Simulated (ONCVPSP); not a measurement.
## Logarithmic derivatives: At, ONCV

ONCVPSP 4.0.1 input, shortened (lines: element, Z, core and valence counts, functional; n l f; lmax; l rc ep ncon nbas qcut; lloc lpopt rc5 dvloc0; l nproj debl; icmod fcfact rcfact), PBEsol, scalar-relativistic:

```
  At 85.00   12    3  -116133      upf
    1    0    2.00
    2    0    2.00
    2    1    6.00
    3    0    2.00
    3    1    6.00
    3    2   10.00
    4    0    2.00
    4    1    6.00
    4    2   10.00
    4    3   14.00
    5    0    2.00
    5    1    6.00
    5    2   10.00
    6    0    1.75
    6    1    5.25
    2
    0    1.85    0.00    4    7    2.90
    1    2.10    0.00    4    8    4.10
    2    1.80    0.00    4    9    8.20
    4    5    1.15    6.00
    0    3    3.00
    1    2    2.20
    2    2    3.30
    1    0.60    0.00
```

The phase is arctan(r·R′/R) of the radial function R(r), unwrapped; energies in Ha, scanned from -3 to 5 Ha. A pole is an energy at which the radial function vanishes at the test radius. The pseudo phase is shifted by a multiple of π to meet the all-electron one at the reference energy, and phase errors are pseudo minus all-electron; the curves can meet again beyond the range given. Levels narrower than the energy grid can be missing from the lists of poles.

Problem. For each channel, where are the poles, and over which energies does the pseudopotential scatter like the atom?

Solution.

| channel | radius (bohr) | reference energy (Ha) | poles, all-electron | poles, pseudo | unbroken range about the reference energy with phases within 0.05 rad | phase error 1 Ha above the reference energy (rad) |
| --- | --- | --- | --- | --- | --- | --- |
| s | 1.88 | -0.72 | 1.51 | 1.51 | the whole range | -0.000 |
| p | 2.13 | -0.25 | 1.78 | 1.78 | below 1.2 | -0.002 |
| d | 1.83 | -1.47 | -1.10 | -1.10 | the whole range | -0.001 |

Note: no bound ghost flagged; GHOST(+) flagged for p at 32.3 eV, s at 71.7 eV.

Phases in the d channel:

| E (Ha) | all-electron | pseudo |
| --- | --- | --- |
| -2.98 | 1.174 | 1.173 |
| -2.54 | 1.043 | 1.042 |
| -2.10 | 0.613 | 0.611 |
| -1.66 | -0.965 | -0.965 |
| -1.22 | -1.513 | -1.513 |
| -0.78 | -1.681 | -1.681 |
| -0.34 | -1.786 | -1.787 |
| 0.10 | -1.888 | -1.890 |
| 0.54 | -2.022 | -2.024 |
| 0.98 | -2.246 | -2.248 |
| 1.42 | -2.696 | -2.698 |
| 1.86 | -3.448 | -3.448 |
| 2.30 | -4.009 | -4.010 |
| 2.74 | -4.279 | -4.281 |
| 3.18 | -4.421 | -4.425 |
| 3.62 | -4.507 | -4.514 |
| 4.06 | -4.566 | -4.575 |
| 4.50 | -4.609 | -4.624 |
| 4.94 | -4.643 | -4.666 |

Cost: the ONCVPSP run behind this needed 5.7 s of wall time on one thread (processor not recorded).
